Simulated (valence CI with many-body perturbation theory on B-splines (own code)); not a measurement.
Results of a calculation; reference values are marked as such.
# Sensitivity of CI+MBPT for Br¹⁴⁺

Method: configuration interaction combined with many-body perturbation theory (CI+MBPT): three valence electrons over a frozen Dirac-Fock core [Ar], radial functions for each j: 6 s, 6 p, 5 d, 5 f, 1 g, with the one-electron correlation potential Σ1 (screened to all orders), the two-electron term Σ2, the three-electron term Σ3, Breit, model QED; selected single and double excitations, second order for the rest, scaled by the run's own slope (own B-spline code, finite nucleus).

No measured levels were compared; by estimate terms of the open shell hold to 2 to 4 % of their energy, and close levels can change places. Only levels of the ground parity were solved; by the run's estimate the other parity begins above the list, which can be wrong where configurations are misplaced.

The reference run has the lowest level 3d3 4F_3/2 and an ionisation energy of 482.214 eV. Its largest variational space holds 2171 state functions.

Names give the largest LS component (configuration and term), which can be under half, so a name can repeat, a term be missing and a line seem to break the LS rules; names also repeat where a configuration has a term twice. Letters in brackets count levels of one name in rising energy.

Changed runs:
A. Breit term on → off
B. highest l with Σ1, explicit Σ2 and valence Breit (higher l get mean screening factors) 3 → 0
C. correlating orbitals by l 3 3 3 3 1 → 4 2 3 0 0; size limit of the variational space 10000 → 1500
D. highest l in the core sums 6 → 1 (bad on purpose)

Excitation energies of the reference run in cm⁻¹, and shifts in cm⁻¹:

```tsv
Level	Reference	A	B	C	D
3d3 4F_5/2	4847	+433	-173	-30	-42
3d3 4F_7/2	10441	+990	-192	-36	-98
3d3 4F_9/2	16244	+1587	-48	-11	-146
3d3 4P_3/2	40887	+154	+3124	+911	+369
3d3 4P_1/2	41673	+387	+3099	+778	+711
3d3 2G_7/2	47319	+899	+1283	+914	+1442
3d3 4P_5/2	49272	+870	+2687	+744	+486
3d3 2G_9/2	50297	+1143	+1495	+912	+1976
3d3 2D_3/2 [a]	58555	+524	+2183	+1411	-1501
3d3 2P_1/2	62018	+778	+2890	+1469	-437
3d3 2H_9/2	67412	+1551	+1114	+998	+3047
3d3 2H_11/2	67510	+1753	+1777	+1029	+3729
Ionisation energy (eV)	482.214	+0.096	-2.580	-0.132	-1.622
```

Run times: 5 timed runs behind this needed 7.5 to 18 s of wall time each (median 14 s), on one thread of Arm Neoverse V1. The hosts were shared with other jobs.
